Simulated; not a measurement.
# Telling isomers of BGeH6NO apart by their spectra

These gas-phase data were calculated for one isomer of BGeH6NO at B3LYP-D3(BJ)/def2-SVP (harmonic, unscaled wavenumbers; equilibrium rotational constants with average atomic masses):

* rotational constants: 13.45, 2.386, 2.081 GHz
* all wavenumbers above 1500 cm⁻¹: 3694, 3591, 2575, 2171, 2132, 2116, 1597

Candidates:

(1) `N[B](O)[GeH3]`, a singlet
(2) `NB[O][GeH3]`, a singlet
(3) `OB[NH][GeH3]`, a singlet

Question: Which structure fits?

Answer: Candidate (2). The band at 2575 cm⁻¹ lies where the B–H stretch is expected; (1) has no mode between 2350 and 2900 cm⁻¹. 2 modes lie between 3250 and 3800 cm⁻¹, one for each N–H bond, while (3) has 1.

The same quantities for all candidates:

```
     rotational constants (GHz)               wavenumbers above 1500 cm⁻¹  E above the lowest, B3LYP-D3(BJ)/def2-SVP (kcal/mol)
(1)         8.628, 2.465, 1.963  3894, 3704, 3580, 2098, 2094, 2092, 1591                                                   6.3
(2)         13.45, 2.386, 2.081  3694, 3591, 2575, 2171, 2132, 2116, 1597                                                   0.0
(3)         12.21, 2.469, 2.109        3900, 3632, 2561, 2145, 2139, 2134                                                   3.0
```

Each candidate is one conformer. Programs: an electronic-structure code.

Timing: 6 timed runs behind this (inputs of 10 atoms) took 69 s to 6 min of wall time each (median 3.1 min), on 2 threads of Intel Xeon at 2.5 GHz (Skylake/Cascade Lake). Launch command: `dft run input.yaml --threads 2 --pin off --max-ram 4350MiB --events-out events.jsonl --progress --plain --runs-dir runs`. The hosts were shared with other jobs. The program was a development build.
